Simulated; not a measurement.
A set of 12 reactions (group exchange), with CCSD(T)/CBS values in kJ/mol:

| reaction | ΔE |
| --- | --- |
| `C[Se]CN` + `CC=O` → `C[Se]C(C)=O` + CH₃NH₂ | -26.1 |
| `BO[SiH2]SC` + `B[SiH](C)[SiH3]` → `B[Si](B)(C)[SiH3]` + `CS[SiH2]O` | 114.4 |
| `[CH3][In]([NH2])[NH2]` + `CCNN` → `[NH2][In]([NH2])[NH2]` + `CCNC` | -112.4 |
| `C=CBC=C` + `C=[CH][SnH3]` → `C=[CH][SnH2][CH]=C` + `BC=C` | 39.7 |
| `[NH2][SnH2][NH2]` + `C=C(O)OC` → `[NH2][SnH2][OH]` + `C=C(N)OC` | -32.3 |
| `N[Si](N)(O)O` + `C=O` → `N[Si](O)(O)C=O` + NH₃ | 80.3 |
| `[CH3][SnH]([AlH2])[SiH3]` + `C=C(C)C` → `C=[C](C)[AlH2]` + `[CH3][SnH]([CH3])[SiH3]` | 30.4 |
| `C#C[SiH2]C(=O)O` + `[GaH3]` → `C#C[SiH2][GaH2]` + `O=CO` | -34.7 |
| `C=CC[SiH](F)F` + `OCO[SiH2]F` → `F[SiH2]O[SiH](F)F` + `C=CCCO` | -153.3 |
| `CC(F)[TeH]` + `BI` → `B[TeH]` + `CC(F)I` | -7.9 |
| `[CH3][Ga]([CH3])[TeH]` + `C[SiH3]` → `C[SiH2][TeH]` + `[CH3][GaH][CH3]` | 69.6 |
| `[BH2][GeH2][CH]=O` + `CBF` → `BCBF` + `O=[CH][GeH3]` | -21.4 |

Calculated with an electronic-structure code (gas phase, PBE0-D4/def2-TZVP geometries, no zero-point term in ΔE). CBS: MP2 limit from def2 TZ/QZ plus the TZ coupled-cluster correction, frozen cores. This one scheme is used for every species. DFT in def2-TZVPP. B3LYP here is the variant with VWN-RPA as its local correlation; programs differ in this. Elements past krypton have def2 core potentials. For Ga, Ge, I, In, Se, Sn, Te outer-core shells are correlated without core-valence functions, which leaves a few kJ/mol of doubt a bond. Scalar relativity is left out up to krypton. One conformer a species, not always the lowest. Close contacts that the SMILES don't draw, and that count in the energies: H···B 1.31 Å in `B[Si](B)(C)[SiH3]`.

Task: Give the mean, mean absolute and largest difference (level minus CCSD(T)/CBS, kJ/mol) for: PBE-D4, PBE0-D4, B3LYP-D4, ωB97X-V, ωB97M-V, B2PLYP, PBE, r2SCAN, PBE0, CCSD(T)/def2-TZVPP, HF/def2-QZVPP, HF/CBS(def2), MP2/CBS(def2), CCSD/CBS(def2). (Best estimate.)

Result: The calculation gave: 
```
             level  mean  mean absolute  largest
            PBE-D4  -2.3           13.4    -57.9
           PBE0-D4  -0.5            9.1    -35.4
          B3LYP-D4   3.5            4.7     16.4
           ωB97X-V   3.0            4.8     11.5
           ωB97M-V   1.5            4.6      9.3
            B2PLYP   2.8            3.6     15.9
               PBE  -1.6           13.3    -53.9
            r2SCAN  -1.0            7.4    -31.5
              PBE0   0.1            9.1    -32.3
CCSD(T)/def2-TZVPP   1.8            2.2      5.5
     HF/def2-QZVPP  15.2           18.2    147.3
      HF/CBS(def2)  15.2           18.3    147.4
     MP2/CBS(def2)  -3.0            4.3    -19.0
    CCSD/CBS(def2)   2.3            3.1     22.0
```

The largest T1 diagnostic in the set is 0.016, for `O=CO` (customary mark 0.02).

CCSD(T)/CBS is a level of theory with its own doubt, and the functionals carry their triple-zeta basis error, so these figures describe this set and don't rank the functionals.

Wall times of runs on species here (4 to 15 atoms): PBE-D4/def2-TZVPP single point (48 runs), 0.4 to 5.5 s each on 2 to 4 threads, plus one NVIDIA H100 GPU for one of the runs; B3LYP-D4/def2-TZVPP single point (48 runs), 0.5 to 10 s each on 2 to 4 threads, plus one NVIDIA H100 GPU for one of the runs; wB97X-V/def2-TZVPP single point (48 runs), 0.95 to 16 s each on 2 to 4 threads, plus one NVIDIA H100 GPU for one of the runs; CCSD(T)/def2-QZVPP single point (8 runs), 7 s to 8 min each on 2 to 4 threads, plus one NVIDIA H100 GPU for 2 of the runs; PBE0-D4/def2-TZVP relaxation (48 runs), 2.3 s to 2.9 min each on 2 to 4 threads, plus one NVIDIA H100 GPU for one of the runs; CCSD(T)/def2-TZVPP single point (48 runs), 1 s to 16 min each on 2 to 4 threads, plus one NVIDIA H100 GPU for one of the runs. They ran on various AMD EPYC, Arm Neoverse and Intel Xeon processors (where recorded). Some hosts and some GPUs were shared with other jobs. The program was a development build.
